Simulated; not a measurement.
Starting geometry of a relaxation: [stibine]+ (intended: bonds Sb1–H2, Sb1–H3, Sb1–H4), every atom displaced at random, sigma 0.30 A.

```xyz
4

Sb    -0.2114     0.3814     0.3858
H     -0.7242    -1.3572    -0.3065
H     -0.2301     1.6664     0.1435
H      1.1657    -0.6905    -0.2228
```
Charge +1, spin multiplicity 2.

Problem. What does the optimisation end at, by PBE/def2-TZVP with def2 ECPs, unrestricted?

Solution. After 7 energy evaluations the energy has fallen by 345.8 kJ/mol and the intended bonds are there. The end point (C3v): minimum.

Final geometry:
```xyz
4

Sb    -0.0140    -0.0422     0.4118
H     -1.1635    -1.0712    -0.2887
H     -0.3593     1.5671     0.0095
H      1.5368    -0.4536    -0.1326
```

At the end point <S²> = 0.75. Spin–orbit coupling is left out, which matters for heavy atoms. Bonds are judged by distance (1.2 times the sum of covalent radii, 1.32 for bridging hydrogen, 1.5 where pieces are held stiffly; atoms across a flat four-ring of two O, N, S or halogen bridges, and doubly bridged s-block atoms, are not joined).
